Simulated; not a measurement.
**Ligand exchange: Ti(CH3)F3 + BH2F → TiF4 + BH2(CH3)**

Species: Ti(CH3)F3, singlet; BH2F `BF`, singlet; TiF4 `[F][Ti]([F])([F])[F]`, singlet; BH2(CH3), singlet. The partners trade CH3 for F: Ti–CH3 and B–F bonds give way to Ti–F and B–CH3.

Shapes, held fixed at every level: PBE0-D4/def2-TZVP. Programs: an electronic-structure code. The zero-point and thermal change to 298 K, harmonic and unscaled (PBE0-D4/def2-TZVP), is +1.0 kJ/mol.

```tsv
level	kind	ΔH(298 K) (kJ/mol)	less CCSD(T)/def2-TZVPP	core time (sum over the molecules)
PBE-D4/def2-TZVPP	GGA	-55.4	-14.5	17 s
r2SCAN-D4/def2-TZVPP	meta-GGA	-55.3	-14.4	29 s
B3LYP-D4/def2-TZVPP	global hybrid	-43.6	-2.7	30 s
BHLYP-D4/def2-TZVPP	global hybrid	-36.4	+4.5	20 s
wB97M-V/def2-TZVPP	range-separated hybrid	-43.1	-2.2	66 s
B2PLYP/def2-TZVPP	double hybrid	-47.7	-6.8	36 s
CCSD/def2-TZVPP	coupled cluster or CI	-36.8	+4.1	–
CCSD(T)/def2-TZVPP	coupled cluster or CI	-40.9	0.0	14 min
```

The highest level, CCSD(T)/def2-TZVPP, gives ΔH(298 K) = -40.9 kJ/mol; the levels span -55.4 to -36.4. The column of differences is taken from that level and isn't an error. No measured value is set beside it here. T1 is large for Ti(CH3)F3 (0.022), TiF4 (0.023), so single-reference values are less sure there. Outer-core shells of Ti are correlated in most correlated rows, in sets that cover them unevenly. Core time is wall time times threads, on shared x86 and Arm servers, and rough.

Run times: 32 timed runs behind this (inputs of 4 to 8 atoms) took 0.35 s to 1.9 min of wall time each (median 2.5 s), on 2 to 4 threads of Arm Neoverse V1 or Intel Xeon Platinum 8488C (where recorded). Of these: PBE-D4/def2-TZVPP single point (4 runs), 0.4 to 1.8 s each; CCSD(T)/def2-TZVPP single point (4 runs), 0.8 s to 1.9 min each. Each time covers all that its run computed. Some hosts were shared, so the times are rough. The program was a development build.
